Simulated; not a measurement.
Reaction (formal exchange of groups at a Ge–Si bond): `[F][Ge]1([SiH3])[BH][CH2]1` + `NCCS` → `[F][GeH]1[BH][CH2]1` + `NCC([SiH3])S`

Calculated with an electronic-structure code (gas phase, PBE0-D4/def2-TZVP geometries, no zero-point term in ΔE). CCSD(T)/CBS is the MP2 limit (def2-TZVPP, def2-QZVPP) plus CCSD(T) − MP2 in def2-TZVPP, frozen cores. DFT in def2-TZVPP. HSE06 is defined as in plane-wave codes. For Ge outer-core shells are correlated without core-valence functions, which leaves a few kJ/mol of doubt a bond. Scalar relativity is left out up to krypton. Each species was taken in one conformer, which may not be the lowest.

`[F][Ge]1([SiH3])[BH][CH2]1`:

```xyz
11

F     0.299   -1.013    2.299
Ge    0.004    0.154    1.024
Si    1.973   -0.043   -0.324
B    -1.865    0.636    0.628
C    -1.623    0.076   -0.694
H     3.124    0.425    0.487
H     1.818    0.817   -1.525
H     2.173   -1.459   -0.719
H    -2.802    0.702    1.351
H    -0.731    0.222   -1.306
H    -2.371   -0.516   -1.221
```

`NCCS`:

Cartesian coordinates in Å:
```
N 0.858 -1.198 -0.446
C 0.461 0.190 -0.568
C -0.070 0.708 0.754
S -1.562 -0.149 1.331
H 0.057 -1.753 -0.164
H 1.186 -1.560 -1.332
H 1.343 0.783 -0.833
H -0.296 0.379 -1.348
H 0.668 0.531 1.540
H -0.266 1.779 0.707
H -2.379 0.291 0.359
```

`[F][GeH]1[BH][CH2]1`:

Z-matrix (Å, degrees):
```
Ge
B 1 1.961
C 1 2.369 2 37.8
F 1 1.741 2 122.7 3 117.9
H 1 1.540 2 129.3 3 -30.9
H 2 1.185 1 129.5 3 -151.2
H 3 1.090 1 150.0 2 95.4
H 3 1.091 1 79.6 2 -149.7
```

`NCC([SiH3])S`:

Z-matrix (Å, degrees):
```
C
C 1 1.520
N 1 1.451 2 109.7
H 1 1.095 2 108.1 3 -117.5
H 1 1.100 2 109.6 3 125.9
S 2 1.820 1 113.1 3 -71.6
Si 2 1.892 1 112.4 3 52.9
H 2 1.095 1 109.6 3 173.0
H 3 1.013 1 109.9 2 71.3
H 3 1.011 1 111.3 2 -170.1
H 6 1.344 2 98.0 1 86.9
H 7 1.484 2 111.3 1 -81.9
H 7 1.488 2 110.2 1 40.5
H 7 1.488 2 108.2 1 159.2
```

```
         level  ΔE (eV)
      HSE06-D4     0.37
       ωB97X-V     0.30
      PBE-QIDH     0.32
MP2/def2-TZVPP     0.24
```

What does CCSD(T)/CBS give? (An estimate is asked.)

Computed: +0.31 eV. The listed levels differ from it by 0.06, -0.01, 0.01, -0.07 eV.

Largest T1 diagnostic among the species: 0.014.

From BLYP to BHLYP (50 % exact exchange), in def2-TZVPP and without D4, ΔE moves by −0.08 eV. At CCSD(T), def2-SVP lies −0.11 eV from the extrapolated value and def2-TZVPP −0.02 eV.

CCSD(T)/CBS has its own doubt, a few kJ/mol and more with outer-core shells, so smaller differences from it don't rank the levels.

Wall-clock times of runs on species here (8 to 14 atoms): PBE0-D4/def2-TZVPP single point (4 runs), 2.7 to 4.5 s each; CCSD(T)/def2-SVP single point (4 runs), 4.2 to 6.5 s each; wB97X-V/def2-TZVPP single point (4 runs), 6.5 to 8 s each; PBE0-D4/def2-TZVP relaxation (4 runs), 25 to 62 s each; PBE0-D4/def2-TZVP vibrational analysis (4 runs), 1.7 to 4.2 min each; CCSD(T)/def2-TZVPP single point (4 runs), 87 s to 7.1 min each. They ran on 2 to 4 threads of various AMD EPYC, Arm Neoverse and Intel Xeon processors. The hosts were shared with other jobs. The program was a development build.
